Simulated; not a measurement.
Results of a calculation; reference values are marked as such.
Th78+, 12 electrons, occupied as [Ne] 3s2.

Code: a radial shooting solver on a logarithmic mesh with Libxc functionals. Model: Dirac Kohn-Sham, relativistic LDA (MacDonald-Vosko exchange, VWN5 correlation), spin-unpolarised, spherical densities, finite nucleus; Fermi nuclear charge, rms radius 5.7848 fm.

Energy parts (hartree):
| part | energy |
|---|---|
| total | -18040.0454 |
| kinetic | 22927.3818 |
| electron-nucleus | -42073.6354 |
| Hartree | 1233.1355 |
| exchange-correlation | -126.9273 |

Orbitals (lengths in bohr, moments of r in powers of bohr; <r^-3> diverges for s and p1/2; r(max) is where P^2 peaks):
1s1/2: occ. 2; eigenvalue (hartree) -4282.683; r(max) 0.008501; <1/r> 117.2
2s1/2: occ. 2; eigenvalue (hartree) -1009.599; r(max) 0.05012; <1/r> 29.91
2p1/2: occ. 2; eigenvalue (hartree) -987.9127; r(max) 0.03589; <1/r> 29.81
2p3/2: occ. 4; eigenvalue (hartree) -859.9332; r(max) 0.04435; <1/r> 22.47; <r^-3> 33390
3s1/2: occ. 2; eigenvalue (hartree) -414.2185; r(max) 0.1350; <1/r> 11.93

The highest occupied level is 3s1/2 at -11271.5 eV. The density falls to 0.001 e/bohr^3 at r = 0.42 bohr. Summed over all electrons, <r^2> = 0.07546 bohr^2, which gives a Langevin (diamagnetic) susceptibility term of -0.0598 x 10^-6 cm^3/mol. For comparison, the ionisation energy in NIST's Atomic Spectra Database is 11340 eV (theoretical). In exact Kohn-Sham theory the highest level is minus the ionisation energy, but local and semilocal functionals leave it too shallow, through self-interaction and a potential that decays too fast; potentials with the right tail come closer.

The calculation behind this took 0.04 s of wall time on one thread (processor not recorded).
